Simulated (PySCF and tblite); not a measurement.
The numbers below are computed, except where a source is named.
System: C₈H₆O₂, numbered as in [cH:1]1[cH:2][o:3][c:4](-[c:5]2[cH:6][cH:7][o:8][cH:9]2)[cH:10]1.

Motion: rotation about the C4–C5 bond (torsion O3–C4–C5–C6 from 180° to 360°, rising). GFN2-xTB gives an electronic barrier of 4.7 kcal/mol and a reaction energy of 0.5 kcal/mol.

PBE0/pcSseg-1 + D3(BJ), IEF-PCM dimethylsulfoxide on GFN2-xTB geometries gives 4.2 kcal/mol and k(298 K) = 5.5×10⁹ s⁻¹.

Problem. What does BLYP/pcSseg-1 + D3(BJ), IEF-PCM dimethylsulfoxide give on GFN2-xTB geometries?

Solution. A barrier of 4.7 kcal/mol, 0.5 above the first DFT barrier (from unrounded values), a reaction energy of 0.6 kcal/mol and, with GFN2-xTB thermal terms, ΔG‡(298 K) = 5.1 kcal/mol and k = 2.3×10⁹ s⁻¹ (2 equivalent paths).

Programs: tblite and PySCF.

Run time: the calculation behind this (16 atoms in its input) took 2.8 min of wall time on one thread of Arm Neoverse V1, with a peak memory of 1 GiB. The host was shared with other jobs, which can slow a run.
